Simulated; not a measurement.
Question: The mean radii <r> (bohr) of the occupied orbitals of an atom or ion are listed with their occupations. Calculated with a radial shooting solver on a logarithmic mesh with Libxc functionals: scalar-relativistic Kohn-Sham, exchange-only r2SCAN, spin-polarised, spherical densities, finite nucleus; meta-GGA in the generalised Kohn-Sham scheme; Fermi nuclear charge, rms radius of each element as measured or else 0.836 A^(1/3) + 0.57 fm.

orbital  occ.      <r>
1s down     1  0.01280
1s up       1  0.01280
2s down     1  0.05370
2s up       1  0.05370
2p down     3  0.05065
2p up       3  0.05065
3s up       1   0.1386
3s down     1   0.1386
3p up       3   0.1438
3p down     3   0.1438
3d up       5   0.1312
3d down     5   0.1312
4s up       1   0.2987
4s down     1   0.2988
4p up       3   0.3233
4p down     3   0.3233
4d up       5   0.3349
4d down     5   0.3349
4f up       7   0.3277
4f down     7   0.3276
5s up       1   0.6173
5s down     1   0.6143
5p up       3   0.6956
5p down     3   0.6916
5d up       5   0.8072
5d down     5   0.8032
6s up       1    1.341
6s down     1    1.370
6p up       3    1.634
6p down     3    1.684
5f up       7    1.183

Name the element and its charge. Open shells, if any, are filled with parallel spins first.

Answer: Z = 96, curium, charge +3: Cm3+ in [Rn] 5f7. The 1s radius gives Z: for a bare nucleus <r> = (2 gamma + 1)/(2Z) with gamma = sqrt(1 - (Z/c)^2), 0.01264 bohr for Z = 96, and screening makes it slightly larger (0.01280 here). The occupations add up to 93, and the charge is Z minus that.

Cost: the run behind this took 0.27 s of wall time on one thread of Arm Neoverse V2. The host was shared, so the time is rough.
